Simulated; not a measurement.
The input (input.yaml):

```yaml
crystal:
  periodic: [false, false, false]
  atoms:
    - { symbol: Al, position_ang: [0.02605, 0.391642, -0.046334] }
    - { symbol: Cl, position_ang: [-0.165004, 0.527888, 2.134061] }
    - { symbol: F, position_ang: [1.482679, 0.627501, -0.764293] }
    - { symbol: F, position_ang: [-1.323685, 0.424966, -0.979427] }
    - { symbol: "N", position_ang: [0.106371, -2.513127, 1.00653] }
    - { symbol: H, position_ang: [-0.590657, -3.226152, 0.804751] }
    - { symbol: H, position_ang: [1.00186, -2.974268, 1.150031] }
    - { symbol: H, position_ang: [-0.150414, -2.040951, 1.893579] }
basis:
  gaussian: { orbitals: "6-31G*" }
hamiltonian:
  xc: b3lyp
relax:
  f_tol: 0.03
  max_steps: 50
```

Command:

```bash
$ dft run input.yaml --threads 2 --pin off --max-ram 3072MiB --backend cpu --events-out ev --progress --plain --runs-dir out
```

Hardware: 2 threads of Arm Neoverse V1, on a shared host.

**Question.** Roughly how long does this run take, and how much memory?

**Answer.** 22 s, with a peak of 0.18 GiB, for 8 ionic steps.
